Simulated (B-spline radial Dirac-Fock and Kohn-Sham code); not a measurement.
The computed values come from a B-spline atomic structure program: relaxed Dirac-Fock hole states (ΔSCF) with Breit and QED corrections and a finite nucleus. No correlation.

Q: Identify the element and charge state from the binding energies below (tabulated ground configuration; the least bound level is included).

```
level  binding energy (eV)
    K             101174.6
   L2              17950.5
   M2               4371.9
   N5                621.6
   N6                308.1
   O5                104.5
 P2,3                52.22
```

A: Fr⁴⁺: Z = 87 with 83 electrons, [Xe] 4f14 5d10 6s2 6p3. The hydrogen-like estimate √(E/Ry) = 86.2 for the K level lies 0.8 below Z (screening lowers it, relativity raises it); the outermost level, at 52.22 eV, fixes the charge.
